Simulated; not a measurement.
The numbers below are computed, except where a source is named.
The francium ion Fr13+, 74 electrons, occupied as [Xe] 4f14 5d6. Level of theory: Dirac Kohn-Sham, relativistic LDA (MacDonald-Vosko exchange, VWN5 correlation), spin-unpolarised, spherical densities, finite nucleus; open shells fill j = l - 1/2 first; Fermi nuclear charge, rms radius 5.6951 fm (a radial shooting solver on a logarithmic mesh with Libxc functionals).

Normalised radial functions P(r) = r R(r) (large component), r in bohr:

r            5s1/2    5p1/2    5p3/2
0.0008699   0.1111   0.0159   0.0019
0.0009966   0.1218   0.0181   0.0024
0.001142    0.1333   0.0207   0.0031
0.001308    0.1455   0.0236   0.0040
0.001499    0.1584   0.0270   0.0051
0.001717    0.1719   0.0310   0.0065
0.001967    0.1858   0.0357   0.0083
0.002254    0.1999   0.0412   0.0106
0.002582    0.2140   0.0476   0.0136
0.002958    0.2277   0.0551   0.0173
0.003389    0.2405   0.0639   0.0219
0.003883    0.2519   0.0742   0.0278
0.004449    0.2611   0.0863   0.0350
0.005056    0.2669   0.0994   0.0434
0.005793    0.2692   0.1157   0.0544
0.006637    0.2662   0.1344   0.0678
0.007604    0.2567   0.1558   0.0840
0.008711    0.2393   0.1800   0.1033
0.009981    0.2127   0.2069   0.1261
0.01143     0.1756   0.2364   0.1526
0.0131      0.1272   0.2678   0.1828
0.01501     0.0673   0.3001   0.2161
0.0172     -0.0034   0.3315   0.2519
0.0197     -0.0828   0.3598   0.2884
0.02257    -0.1672   0.3816   0.3234
0.02586    -0.2509   0.3929   0.3533
0.02963    -0.3257   0.3888   0.3736
0.03394    -0.3820   0.3642   0.3789
0.03889    -0.4085   0.3139   0.3631
0.04455    -0.3944   0.2343   0.3202
0.05104    -0.3309   0.1244   0.2457
0.05848    -0.2150  -0.0124   0.1381
0.067      -0.0518  -0.1667   0.0009
0.07676     0.1423  -0.3220  -0.1553
0.08794     0.3385  -0.4545  -0.3122
0.1007      0.4980  -0.5363  -0.4435
0.1154      0.5777  -0.5395  -0.5190
0.1322      0.5416  -0.4442  -0.5101
0.1515      0.3733  -0.2474  -0.3986
0.1736      0.0882   0.0299  -0.1862
0.1989     -0.2605   0.3398   0.0986
0.2278     -0.5877   0.6129   0.4003
0.261      -0.7965   0.7733   0.6451
0.2991     -0.8071   0.7607   0.7592
0.3426     -0.5872   0.5513   0.6918
0.3894     -0.1972   0.1970   0.4542
0.4461      0.3266  -0.2785   0.0541
0.5111      0.8423  -0.7576  -0.4183
0.5856      1.2306  -1.1384  -0.8612
0.6709      1.4134  -1.3470  -1.1807
0.7686      1.3760  -1.3582  -1.3184
0.8806      1.1654  -1.1993  -1.2674
1.009       0.8657  -0.9358  -1.0695
1.156       0.5632  -0.6448  -0.7958
1.324       0.3185  -0.3897  -0.5202
1.517       0.1546  -0.2042  -0.2959
1.738       0.0633  -0.0913  -0.1443
1.991       0.0214  -0.0341  -0.0593
2.282       0.0058  -0.0104  -0.0201
2.614       0.0012  -0.0025  -0.0055
2.995       0.0002  -0.0005  -0.0012

5s1/2: eigenvalue -433.59 eV, 4 radial nodes at r = 0.0171, 0.0696, 0.180, 0.411 bohr, <r> = 0.737 bohr, 90 % of the charge inside 1.04 bohr. 5p1/2: eigenvalue -381.79 eV, 3 radial nodes at r = 0.0578, 0.171, 0.413 bohr, <r> = 0.768 bohr, 90 % of the charge inside 1.09 bohr. 5p3/2: eigenvalue -343.07 eV, 3 radial nodes at r = 0.0671, 0.190, 0.453 bohr, <r> = 0.838 bohr, 90 % of the charge inside 1.19 bohr.

Timing: the run behind this took 0.16 s of wall time on one thread (processor not recorded).
